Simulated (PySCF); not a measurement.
Stepwise substitution at one centre (In Br-C2H5). All species are isolated molecules in the gas phase. One relaxed conformer stands for each flexible species; it need not be the lowest. Strings in code marks are SMILES.

The four lowest singlet excitations (Tamm–Dancoff). Calculation: PBE-D3(BJ)/def2-TZVP // r2SCAN-D4/def2-SVP (PySCF). Excitations are Tamm–Dancoff values on a coarser integration grid. The basis has no diffuse functions, so Rydberg states are missing or too high.

```csv
state,energy (eV),wavelength (nm),oscillator strength
S1,4.27,290,0.018
S2,4.37,284,0.000
S3,4.42,280,0.056
S4,4.50,276,0.001
```

Question: Name which member gives these states.
A) `[Br][In]([Br])[Br]`
B) `C[CH2][In]([Br])[Br]` (C–C–In–Br torsion 175°)
C) `C[CH2][In]([Br])[CH2]C` (C–C–In–Br torsion 180°, Br–In–C–C torsion -4°)

Answer: B, `C[CH2][In]([Br])[Br]` (C–C–In–Br torsion 175°)
